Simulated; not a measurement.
All-electron atom: At3+ in [Hg] 6p2. Method: scalar-relativistic Kohn-Sham, PBE, spin-unpolarised, spherical densities, finite nucleus; Fermi nuclear charge, rms radius 5.5391 fm; computed with a radial shooting solver on a logarithmic mesh with Libxc functionals.

Radial electron density D(r) = 4 pi r^2 rho(r):

r (bohr),D(r) (e/bohr)
0.002644,51.14
0.003555,69.54
0.004779,89.64
0.006425,107.8
0.008708,118.8
0.01171,118.3
0.01574,109.8
0.02133,106.9
0.02868,124.4
0.03856,153.9
0.05226,160.7
0.07026,136.1
0.09447,131.8
0.127,153.7
0.1721,126.2
0.2314,89.25
0.3111,104.3
0.4217,84.99
0.5669,42.20
0.7622,29.80
1.033,20.95
1.389,10.01
1.867,4.450
2.511,1.729
3.402,0.3629
4.574,0.03216
6.15,0.0008005

D(r) has 4 maxima, at r = 0.00998, 0.0471, 0.131, 0.332 bohr, and minima at 0.0195, 0.0838, 0.237 bohr, inside which lie 1.86, 10.93, 30.11 electrons.

Cost: the calculation behind this needed 0.13 s of wall time on one thread (processor not recorded).
